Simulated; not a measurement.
Results of a calculation; reference values are marked as such.
The mercury ion Hg+, 79 electrons, occupied as [Xe] 4f14 5d10 6s1. Level of theory: scalar-relativistic Kohn-Sham, PBE, spin-polarised, spherical densities, finite nucleus; open shells are filled with parallel spins first (spin-orbit coupling, left out, can overturn this in heavy ions); Fermi nuclear charge, rms radius 5.4648 fm (a radial shooting solver on a logarithmic mesh with Libxc functionals).

Normalised radial functions P(r) = r R(r), r in bohr:

r	5p down	5d up	6s up
0.0009833	0.0025	0.0000	0.0279
0.001333	0.0041	0.0000	0.0345
0.001806	0.0068	0.0000	0.0422
0.002428	0.0110	0.0001	0.0505
0.003291	0.0180	0.0002	0.0592
0.004425	0.0289	0.0005	0.0668
0.005997	0.0465	0.0011	0.0717
0.008062	0.0724	0.0023	0.0707
0.01093	0.1112	0.0051	0.0600
0.01481	0.1635	0.0109	0.0353
0.01991	0.2241	0.0225	-0.0038
0.02698	0.2817	0.0451	-0.0546
0.03628	0.3030	0.0838	-0.0985
0.04916	0.2423	0.1456	-0.1086
0.06663	0.0597	0.2244	-0.0543
0.08958	-0.2062	0.2884	0.0550
0.1214	-0.4140	0.2785	0.1511
0.1632	-0.3280	0.1296	0.1183
0.2212	0.1212	-0.1562	-0.0675
0.2998	0.5775	-0.4085	-0.2226
0.4031	0.4926	-0.3842	-0.1176
0.5463	-0.2194	-0.0026	0.1953
0.7345	-0.9510	0.5122	0.3500
0.9954	-1.1410	0.8623	0.1134
1.338	-0.7967	0.8762	-0.3397
1.814	-0.3482	0.6538	-0.6767
2.458	-0.0937	0.3751	-0.6964
3.305	-0.0150	0.1653	-0.4782
4.479	-0.0011	0.0501	-0.2176
6.022	0.0000	0.0098	-0.0626
8.161	0.0000	0.0009	-0.0091

5p down: eigenvalue -75.580 eV, 3 radial nodes at r = 0.0716, 0.207, 0.505 bohr, <r> = 1.04 bohr, 90 % of the charge inside 1.51 bohr. 5d up: eigenvalue -18.985 eV, 2 radial nodes at r = 0.189, 0.547 bohr, <r> = 1.48 bohr, 90 % of the charge inside 2.29 bohr. 6s up: eigenvalue -15.086 eV, 5 radial nodes at r = 0.0194, 0.0780, 0.201, 0.455, 1.08 bohr, <r> = 2.51 bohr, 90 % of the charge inside 3.68 bohr.

Time and hardware: the run behind this took 0.3 s of wall time on one thread (processor not recorded).
